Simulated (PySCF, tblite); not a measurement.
Isomers of C4H4Cl2O2. Method: GFN2-xTB as coded in tblite; computed harmonic values from a numerical Hessian at the method's own geometry, unscaled. The method is semi-empirical: single wavenumbers can be off by several per cent or more. One conformer each.

Electronic energies: PBE0/pcSseg-1 single points on the GFN2-xTB geometries (PySCF, gas phase).

| SMILES | electronic energy, lowest = 0 (kcal/mol) |
| --- | --- |
| CO/C(=C\Cl)C(=O)Cl | 40.0 |
| CO/C=C(/Cl)C(=O)Cl | 36.9 |
| CO/C(Cl)=C\C(=O)Cl | 29.9 |
| O=C(Cl)CCC(=O)Cl | 0.0 |

Problem. How do GFN2-xTB zero-point energies change the relative energies?

Solution. 
```
            SMILES  ZPE (kcal/mol)  of it from modes above 1550 cm⁻¹  electronic (kcal/mol)  with ZPE, lowest = 0 (kcal/mol)  lowest mode (cm⁻¹)  rings
  O=C(Cl)CCC(=O)Cl            46.6                              22.3                    0.0                              0.0                  27      0
CO/C(Cl)=C\C(=O)Cl            46.2                              22.2                   29.9                             29.5                  49      0
CO/C=C(/Cl)C(=O)Cl            45.9                              21.9                   36.9                             36.3                  39      0
CO/C(=C\Cl)C(=O)Cl            46.0                              22.2                   40.0                             39.5                  21      0
```

The zero-point energies span 0.7 kcal/mol, from `CO/C=C(/Cl)C(=O)Cl` to `O=C(Cl)CCC(=O)Cl`. The order is unchanged.

Problem. And how do the electronic energies of GFN2-xTB itself compare?

Solution. `O=C(Cl)CCC(=O)Cl` 0.0; `CO/C(Cl)=C\C(=O)Cl` 11.8; `CO/C=C(/Cl)C(=O)Cl` 18.9; `CO/C(=C\Cl)C(=O)Cl` 24.1 kcal/mol, lowest = 0. Against the energies above, taken from the same isomer `O=C(Cl)CCC(=O)Cl`, the largest difference is 18.1 kcal/mol.

Wall times with 12 atoms in the input, where recorded: PBE0/pcSseg-1 NMR shielding in PySCF (4 runs), 21 to 28 s each. They ran on one thread of Arm Neoverse V1 or Intel Xeon Platinum 8259CL (where recorded). Each time covers all that its run computed. Some hosts were shared, so the times are rough.
